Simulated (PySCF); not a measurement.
## Worked example: entropy of an ideal gas

B(H)2(Cl)(NH3) (BClH5N), SMILES BCl.N (of its parts, which are bonded in the computed structure), neutral, multiplicity 1.

Geometry: B3LYP-D3(BJ)/def2-TZVP.

PySCF with B3LYP-D3(BJ)/def2-TZVP gives the harmonic wavenumbers 206, 281, 596, 668, 676, 875, 880, 1087, 1153, 1213, 1354, 1644, 1663, 2511, 2569, 3428, 3529, 3535 cm⁻¹ and the rotational temperatures 1.2713, 0.2437, 0.2171 K. The molar mass is 65.31 g/mol, the symmetry number 1, the spin multiplicity 1.

Work out the entropy at 298.15 K and 1 atm in the rigid-rotor, harmonic-oscillator model.


Translation (Sackur–Tetrode at 1 atm): S = R[1.5 ln M + 2.5 ln T − 1.16487] = 160.9 J/(mol K).
Rotation: q = (√π/σ) T^1.5/√(θA θB θC) = 35200, S = R[ln q + 3/2] = 99.5 J/(mol K).
Vibration: with u = 1.4388 ν/T, each mode gives R[u/(e^u − 1) − ln(1 − e^−u)]:
| ν (cm⁻¹) | modes | u | S (J/(mol K)) |
|---|---|---|---|
| 206 | 1 | 0.99 | 8.70 |
| 281 | 1 | 1.36 | 6.39 |
| 596 | 1 | 2.88 | 1.91 |
| 668 | 1 | 3.22 | 1.45 |
| 676 | 1 | 3.26 | 1.41 |
| 875 | 1 | 4.22 | 0.65 |
| 880 | 1 | 4.25 | 0.63 |
| 1087 | 1 | 5.25 | 0.28 |
| 1153 | 1 | 5.56 | 0.21 |
| 1213 | 1 | 5.85 | 0.16 |
| 1354 | 1 | 6.53 | 0.09 |
| 1644 | 1 | 7.93 | 0.03 |
| 1663 | 1 | 8.03 | 0.02 |
The stiffer modes add less than 0.005 each. Sum 21.9 J/(mol K).
Spin: R ln 1 = 0.0 J/(mol K).
Total 282.3 J/(mol K); the program's own thermochemistry gives 282.3. Translation makes up 57 % and vibration 8 %. Anharmonicity, hindered rotation and orbital degeneracy are left out.
